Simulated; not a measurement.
Reactions of `FB[SeH]`.

Gas-phase electronic energies from the program, PBE0-D4/def2-TZVP geometries. CCSD(T)/CBS is the MP2 limit (def2-TZVPP, def2-QZVPP) plus CCSD(T) − MP2 in def2-TZVPP, frozen cores. This one scheme is used for every species. DFT in def2-TZVPP. For Br, Se outer-core shells are correlated without core-valence functions, which leaves a few kJ/mol of doubt a bond. Scalar relativity is left out up to krypton. One conformer a species, not always the lowest.

```tsv
reaction	ωB97X-V (eV)
`FB[SeH]` + `C1OCS1` → `[SeH]C1OCS1` + `BF`	1.10
`FB[SeH]` + `N[SiH3]` → `FBN[SiH3]` + H₂Se	-0.66
`FB[SeH]` + `[SiH3]B1CN1` → `[SiH3]B1NC1[SeH]` + `BF`	1.09
`FB[SeH]` + CH₃OH → `COBF` + H₂Se	-0.89
`FB[SeH]` + `[SeH][SiH2][SeH]` → `[SeH][SiH]([SeH])[SeH]` + `BF`	0.10
`FB[SeH]` + `[SiH3]Br` → `[SeH][SiH2]Br` + `BF`	0.12
`FB[SeH]` + `O=CO` → `O=C(O)[SeH]` + `BF`	0.99
`FB[SeH]` + `C=C(C)O` → `C/C(O)=C\[SeH]` + `BF`	1.26
```

Q: Give the CCSD(T)/CBS values in the same order. (Estimate.)

A: The calculation gave: 1.09, -0.64, 1.09, -0.84, 0.07, 0.10, 1.04, 1.29 eV.

Largest T1 diagnostic: 0.016, for `O=CO`.

Wall times of runs on species here (3 to 11 atoms): PBE0-D4/def2-TZVPP single point (19 runs), 0.3 to 8 s each; CCSD(T)/def2-QZVPP single point (6 runs), 4.8 s to 8 min each. They ran on 2 to 4 threads of various AMD EPYC, Arm Neoverse and Intel Xeon processors (where recorded). Some hosts were shared, and the program was a development build.
